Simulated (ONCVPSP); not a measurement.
## Transferability test, ONCV potential for V (Z = 23)

vanadium (V), optimised norm-conserving Vanderbilt (ONCV), made with ONCVPSP 4.0.1 (LDA (Perdew-Zunger), scalar-relativistic). Core [Ar], reference 3d3 4s1 4p1. Waves: 4s: rc 2.70 bohr, ncon 5, nbas 8, qcut 2.6 1/bohr, 2 projectors, debl 1.7 Ha; 4p: rc 3.20 bohr, ncon 4, nbas 7, qcut 2.6 1/bohr, 2 projectors, debl 2.1 Ha; 3d: rc 2.00 bohr, ncon 3, nbas 7, qcut 8.7 1/bohr, local. Local part: the d channel. Core correction: Teter function, fcfact 4, rcfact 1.25.

Energies are relative to the spin-unpolarised reference configuration 3d3 4s1 4p1; without spin polarisation the order of configurations can differ from experiment. Not all tests gave a result: 1 of 4 tests not solved or not reliable.

```csv
valence configuration,charge,ΔE all-electron (eV),error AE − PS (meV)
3d3 4s2 4p0,0,-3.409,+0.8
3d3 4s1 4p0,+1,4.533,-1.0
3d3 4s0 4p0,+2,19.078,+7.6
```

Levels in the configuration 3d3 4s1 4p0:

```tsv
level	all-electron (eV)	pseudo (eV)
3d	-12.917	-12.886
4s	-11.166	-11.165
```

Note: ghosts flagged at negative energy: s at -60.9 eV; GHOST(+) flagged for p at 38.0 eV. A true bound ghost makes a file unfit for plane-wave use.

Time and hardware: the ONCVPSP run behind this took 5.4 s (wall time) on one thread (processor not recorded).
